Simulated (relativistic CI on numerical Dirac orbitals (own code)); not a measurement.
**Crystal-field levels of Es²⁺, 5f11**

Calculated by Dirac-Coulomb-Breit CI, KLI orbitals optimised for each configuration, QED by a radiative potential, one configuration in a parametric crystal field, unscaled Slater integrals (own radial code). With so little scaling, terms lie 10 to 35 % too far apart, which can change the order of excited levels.

Field parameters in Wybourne normalisation; cubic f-shell fields have B⁴₄ = √(5/14) B⁴₀ and B⁶₄ = −√(7/2) B⁶₀. The field is a parameter set, without covalency.

S and J are read from ⟨S²⟩ = S(S + 1) and ⟨J²⟩ = J(J + 1) of each level; they are not fictitious spins.

D3h, B20 = 1600, B40 = 430, B60 = 110, B66 = 220 cm⁻¹, the lowest 16 levels:

```
E (cm⁻¹)  Degeneracy     S     J
     0.0           2  1.44  7.50
     6.9           2  1.44  7.50
    15.5           2  1.44  7.50
     109           2  1.44  7.50
     130           2  1.44  7.50
     173           2  1.44  7.50
     261           2  1.44  7.50
     445           2  1.44  7.50
   10348           2  1.02  4.53
   10437           2  1.02  4.53
   10570           2  1.04  4.62
   10631           2  1.14  5.06
   10639           2  1.27  5.63
   10718           2  1.41  6.19
   10720           2  1.48  6.49
   10744           2  1.27  5.62
```

Principal g values of the ground doublet: 0.81, 9.33, 9.33.

D4h, B20 = -1100, B40 = -740, B44 = -20, B60 = -650, B64 = 470 cm⁻¹, the lowest 10 levels:

```
E (cm⁻¹)  Degeneracy  Irrep     S     J
     0.0           2     Γ6  1.44  7.50
     245           2     Γ7  1.44  7.50
     307           2     Γ6  1.44  7.50
     317           2     Γ6  1.44  7.50
     340           2     Γ7  1.44  7.50
     420           2     Γ7  1.44  7.50
     465           2     Γ6  1.44  7.50
     491           2     Γ7  1.44  7.50
   10611           2     Γ7  1.04  4.66
   10626           2     Γ6  1.06  4.69
```

Principal g values of the ground doublet: 0.00, 0.00, 17.26.

Oh, B40 = -2830, B60 = 640 cm⁻¹, the lowest 10 levels:

| E (cm⁻¹) | Degeneracy | Irrep | S | J |
| --- | --- | --- | --- | --- |
| 0.0 | 2 | Γ6 | 1.44 | 7.50 |
| 32.9 | 2 | Γ7 | 1.44 | 7.50 |
| 42.8 | 4 | Γ8 | 1.44 | 7.50 |
| 615 | 4 | Γ8 | 1.44 | 7.49 |
| 641 | 4 | Γ8 | 1.44 | 7.49 |
| 10368 | 2 | Γ6 | 1.08 | 4.80 |
| 10645 | 4 | Γ8 | 1.34 | 5.91 |
| 10713 | 4 | Γ8 | 1.09 | 4.85 |
| 10714 | 2 | Γ7 | 1.45 | 6.42 |
| 10934 | 4 | Γ8 | 1.14 | 5.08 |

Principal g values of the ground doublet: 5.94, 5.94, 5.94.

The next free-ion level lies 10428 cm⁻¹ above the lowest; the field splits the ground level into components whose J stays near 15/2 as long as their spread is small against that gap.

Levels of this model without a field, named by their leading LS term: 4I°_15/2 0, 2G°_9/2 10428, 4I°_13/2 10661, 2H°_11/2 11576, 4S°_3/2 16103, 4I°_9/2 18705, 4I°_11/2 21305, 4F°_7/2 22733 cm⁻¹.
